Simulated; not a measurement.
## Molecular dynamics of AlF$_{2}$H$_{3}$OSi

The input (input.yaml):

```yaml
crystal:
  periodic: [false, false, false]
  atoms:
    - { symbol: Al, position_ang: [-0.051086, -0.031442, -0.101778] }
    - { symbol: F, position_ang: [-0.452315, -0.058229, 1.472913] }
    - { symbol: F, position_ang: [1.367401, 0.59586, -0.577102] }
    - { symbol: O, position_ang: [-1.08313, -0.645833, -1.277995] }
    - { symbol: Si, position_ang: [-2.560418, -1.30058, -0.797496] }
    - { symbol: H, position_ang: [-2.406359, -2.429158, 0.100614] }
    - { symbol: H, position_ang: [-3.410087, -0.331341, -0.132203] }
    - { symbol: H, position_ang: [-3.244806, -1.759576, -1.983852] }
basis:
  gaussian: { orbitals: STO-3G }
hamiltonian:
  xc: r2scanh
md:
  timestep: 0.5
  n_steps: 150
  ensemble: nve
  temperature: 1000.0
  initial_velocities: maxwell_boltzmann
  seed: 876027
```

Run as:

```bash
$ dft run input.yaml --threads 1 --pin off --max-ram 2048MiB --backend cpu --events-out ev --progress --plain --runs-dir out
```

It starts from a relaxed structure.

Output, in part (one step line in 6, the closing report, with atoms numbered from 0):

```
md step     0: t =     0.00 fs  T =  1000.0 K  F+E_penalty+E_count = -21726.11678948 eV  E_kin = 0.775560 eV  conserved = -21725.34122949 eV  (22 SCF iters)
md step     6: t =     3.00 fs  T =   717.9 K  F+E_penalty+E_count = -21725.89594037 eV  E_kin = 0.556747 eV  conserved = -21725.33919296 eV  (23 SCF iters)
md step    12: t =     6.00 fs  T =   523.4 K  F+E_penalty+E_count = -21725.74615154 eV  E_kin = 0.405953 eV  conserved = -21725.34019862 eV  (27 SCF iters)
md step    18: t =     9.00 fs  T =   291.5 K  F+E_penalty+E_count = -21725.56491016 eV  E_kin = 0.226059 eV  conserved = -21725.33885100 eV  (23 SCF iters)
md step    24: t =    12.00 fs  T =   540.0 K  F+E_penalty+E_count = -21725.75919756 eV  E_kin = 0.418838 eV  conserved = -21725.34035921 eV  (28 SCF iters)
md step    30: t =    15.00 fs  T =   633.7 K  F+E_penalty+E_count = -21725.83090141 eV  E_kin = 0.491486 eV  conserved = -21725.33941527 eV  (27 SCF iters)
md step    36: t =    18.00 fs  T =   685.4 K  F+E_penalty+E_count = -21725.87228911 eV  E_kin = 0.531559 eV  conserved = -21725.34072977 eV  (24 SCF iters)
md step    42: t =    21.00 fs  T =   390.4 K  F+E_penalty+E_count = -21725.64186489 eV  E_kin = 0.302748 eV  conserved = -21725.33911669 eV  (27 SCF iters)
md step    48: t =    24.00 fs  T =   419.0 K  F+E_penalty+E_count = -21725.66511306 eV  E_kin = 0.324927 eV  conserved = -21725.34018585 eV  (27 SCF iters)
md step    54: t =    27.00 fs  T =   392.3 K  F+E_penalty+E_count = -21725.64343568 eV  E_kin = 0.304233 eV  conserved = -21725.33920264 eV  (26 SCF iters)
md step    60: t =    30.00 fs  T =   547.1 K  F+E_penalty+E_count = -21725.76520428 eV  E_kin = 0.424314 eV  conserved = -21725.34089073 eV  (24 SCF iters)
md step    66: t =    33.00 fs  T =   359.2 K  F+E_penalty+E_count = -21725.61791117 eV  E_kin = 0.278578 eV  conserved = -21725.33933322 eV  (24 SCF iters)
md step    72: t =    36.00 fs  T =   372.3 K  F+E_penalty+E_count = -21725.62866432 eV  E_kin = 0.288706 eV  conserved = -21725.33995854 eV  (23 SCF iters)
md step    78: t =    39.00 fs  T =   368.4 K  F+E_penalty+E_count = -21725.62520270 eV  E_kin = 0.285707 eV  conserved = -21725.33949533 eV  (26 SCF iters)
md step    84: t =    42.00 fs  T =   562.9 K  F+E_penalty+E_count = -21725.77717012 eV  E_kin = 0.436589 eV  conserved = -21725.34058114 eV  (25 SCF iters)
md step    90: t =    45.00 fs  T =   567.8 K  F+E_penalty+E_count = -21725.78021667 eV  E_kin = 0.440373 eV  conserved = -21725.33984387 eV  (26 SCF iters)
md step    96: t =    48.00 fs  T =   506.5 K  F+E_penalty+E_count = -21725.73264604 eV  E_kin = 0.392844 eV  conserved = -21725.33980184 eV  (26 SCF iters)
md step   102: t =    51.00 fs  T =   434.1 K  F+E_penalty+E_count = -21725.67672100 eV  E_kin = 0.336661 eV  conserved = -21725.34006025 eV  (26 SCF iters)
md step   108: t =    54.00 fs  T =   460.7 K  F+E_penalty+E_count = -21725.69707399 eV  E_kin = 0.357316 eV  conserved = -21725.33975824 eV  (26 SCF iters)
md step   114: t =    57.00 fs  T =   658.7 K  F+E_penalty+E_count = -21725.85100819 eV  E_kin = 0.510855 eV  conserved = -21725.34015276 eV  (25 SCF iters)
md step   120: t =    60.00 fs  T =   687.5 K  F+E_penalty+E_count = -21725.87284869 eV  E_kin = 0.533208 eV  conserved = -21725.33964097 eV  (25 SCF iters)
md step   126: t =    63.00 fs  T =   721.4 K  F+E_penalty+E_count = -21725.90023854 eV  E_kin = 0.559474 eV  conserved = -21725.34076455 eV  (25 SCF iters)
md step   132: t =    66.00 fs  T =   486.4 K  F+E_penalty+E_count = -21725.71661926 eV  E_kin = 0.377253 eV  conserved = -21725.33936670 eV  (25 SCF iters)
md step   138: t =    69.00 fs  T =   460.0 K  F+E_penalty+E_count = -21725.69682454 eV  E_kin = 0.356791 eV  conserved = -21725.34003356 eV  (26 SCF iters)
md step   144: t =    72.00 fs  T =   403.3 K  F+E_penalty+E_count = -21725.65198934 eV  E_kin = 0.312763 eV  conserved = -21725.33922617 eV  (26 SCF iters)
md step   150: t =    75.00 fs  T =   620.5 K  F+E_penalty+E_count = -21725.82187538 eV  E_kin = 0.481203 eV  conserved = -21725.34067238 eV  (22 SCF iters)
Total energy: -21725.82188041 eV, -798.4092278143 hartree
Atom 0 at    -0.048820     0.036055    -0.074708 Å, force     1.362695     0.123108    -0.440505 eV/Å
Atom 1 at    -0.434666     0.057297     1.491010 Å, force     0.005271     0.079741     0.534172 eV/Å
Atom 2 at     1.484364     0.432431    -0.596769 Å, force    -1.453400    -0.287249     0.423898 eV/Å
Atom 3 at    -1.205585    -0.421583    -1.169213 Å, force    -1.878586    -0.778455    -0.836373 eV/Å
Atom 4 at    -2.589726    -1.428560    -0.878443 Å, force     1.985880    -0.023109     1.686707 eV/Å
Atom 5 at    -2.027409    -2.753970    -0.548578 Å, force    -0.429783     0.423708    -0.289269 eV/Å
Atom 6 at    -3.358040    -1.062281     0.331684 Å, force     0.291290     0.098085    -0.683989 eV/Å
Atom 7 at    -3.513399    -1.601194    -1.964781 Å, force     0.116632     0.364172    -0.394640 eV/Å
Dipole moment:    -0.088878     0.036356    -0.016771 e Å
```

The run went to its last step. The conserved energy stayed within 0.33 meV per atom of its start (net change 0.07 meV per atom), so the integration is sound. Over the second half the temperature averaged 0.53 of the 1000 K drawn at the start: a run that starts near a minimum puts about half its kinetic energy into the potential. A run of 0.075 ps of so small a system gives no equilibrium averages. Limits of this set-up: minimal basis.

No bond is clearly made or broken; grazing contacts change: Al1–Si5 2.90 → 3.04 Å. Pairs count as bonded within 1.25 times the sum of covalent radii (0.12 Å more for H–H).

Last frame:

```xyz
8
Properties=species:S:1:pos:R:3
Al -0.049 0.036 -0.075
F -0.435 0.057 1.491
F 1.484 0.432 -0.597
O -1.206 -0.422 -1.169
Si -2.590 -1.429 -0.878
H -2.027 -2.754 -0.549
H -3.358 -1.062 0.332
H -3.513 -1.601 -1.965
```

Run time: 5.2 min on 1 thread of Intel(R) Xeon(R) Platinum 8488C (Sapphire Rapids) (shared host), peak memory 0.13 GiB.
